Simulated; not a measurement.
Results of a calculation; reference values are marked as such.
Minus the highest occupied eigenvalue as an estimate of the ionisation energy, Ba20+ to Ba39+. The LB94 potential has the -1/r tail that LDA and GGA lack but no energy functional. Level of theory: Dirac Kohn-Sham, LB94 model potential, spin-unpolarised, spherical densities, finite nucleus; open shells fill j = l - 1/2 first; Fermi nuclear charge, rms radius 4.8378 fm (a radial shooting solver on a logarithmic mesh with Libxc functionals).

| species | configuration | HOMO | -e(HOMO) (eV) | <r> (bohr) | IE, NIST (eV) | kind |
|---|---|---|---|---|---|---|
| Ba20+ | [Kr] | 4p3/2 | 646.79 | 0.652 | 646 | theory |
| Ba21+ | [Ar] 3d10 4s2 4p5 | 4p3/2 | 682.40 | 0.645 | 679 | theory |
| Ba22+ | [Ar] 3d10 4s2 4p4 | 4p3/2 | 718.53 | 0.639 | 717 | theory |
| Ba23+ | [Ar] 3d10 4s2 4p3 | 4p3/2 | 755.20 | 0.632 | 752 | theory |
| Ba24+ | [Ar] 3d10 4s2 4p2 | 4p1/2 | 814.54 | 0.608 | 809 | theory |
| Ba25+ | [Ar] 3d10 4s2 4p1 | 4p1/2 | 853.30 | 0.601 | 846 | theory |
| Ba26+ | [Ar] 3d10 4s2 | 4s1/2 | 948.10 | 0.592 | 935 | theory |
| Ba27+ | [Ar] 3d10 4s1 | 4s1/2 | 988.44 | 0.586 | 976.6 | semi-emp. |
| Ba28+ | [Ar] 3d10 | 3d5/2 | 1683.0 | 0.260 | 1695 | theory |
| Ba29+ | [Ar] 3d9 | 3d5/2 | 1768.9 | 0.257 | 1776 | theory |
| Ba30+ | [Ar] 3d8 | 3d5/2 | 1856.3 | 0.254 | 1864 | theory |
| Ba31+ | [Ar] 3d7 | 3d5/2 | 1945.3 | 0.251 | 1958 | theory |
| Ba32+ | [Ar] 3d6 | 3d5/2 | 2035.9 | 0.248 | 2047 | theory |
| Ba33+ | [Ar] 3d5 | 3d5/2 | 2127.9 | 0.245 | 2142 | theory |
| Ba34+ | [Ar] 3d4 | 3d3/2 | 2241.6 | 0.239 | 2256 | theory |
| Ba35+ | [Ar] 3d3 | 3d3/2 | 2337.7 | 0.237 | 2349 | theory |
| Ba36+ | [Ar] 3d2 | 3d3/2 | 2435.3 | 0.234 | 2452 | theory |
| Ba37+ | [Ar] 3d1 | 3d3/2 | 2534.4 | 0.231 | 2547 | theory |
| Ba38+ | [Ar] | 3p3/2 | 2810.2 | 0.264 | 2814 | theory |
| Ba39+ | [Ne] 3s2 3p5 | 3p3/2 | 2898.8 | 0.262 | 2901 | theory |

Reference values: NIST Atomic Spectra Database (exp. = measured, semi-emp. = semi-empirical, theory = theoretical value adopted there). Spin polarisation and multiplet splitting are left out.

Beside tabulated values, note that spin-unpolarised runs miss the spin-polarisation part of the exchange energy of open shells.

Run times: 20 timed runs behind this took 0.04 to 0.07 s of wall time each (median 0.06 s), on one thread (processor not recorded).
